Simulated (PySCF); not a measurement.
Metal–ligand bonds in Zn(CH3)1–Y. Isolated molecules, 0 K electronic values unless said otherwise. One relaxed conformer stands for each flexible species; it need not be the lowest. Multiplicities are imposed; where one is given, others were not computed. Strings in code marks are SMILES.

The LUMO from two functionals at the same geometries (PBE-D3(BJ)/def2-SVP), both in PySCF: PBE-D3(BJ)/def2-TZVP and TPSSh-D3(BJ)/def2-TZVP. 

```
species                   PBE-D3(BJ)/def2-TZVP (eV)  TPSSh-D3(BJ)/def2-TZVP (eV)
------------------------  -------------------------  ---------------------------
Y = Cl ([Zn(CH3)(Cl)])                        -1.37                        -0.87
Y = Br ([Zn(CH3)(Br)])                        -1.44                        -0.95
Y = OH ([Zn(CH3)(OH)])                        -1.17                        -0.69
Y = NH2 ([Zn(CH3)(NH2)])                      -0.82                        -0.36
Y = OCH3                                      -1.13                        -0.64
Y = SH                                        -1.12                        -0.66
```

Over these rows, drawn at random from the members with no instability flagged (it was tested for open shells, ions and some series alone), PBE minus TPSSh-D3(BJ): mean -0.48 eV, from -0.50 eV to -0.46 eV.
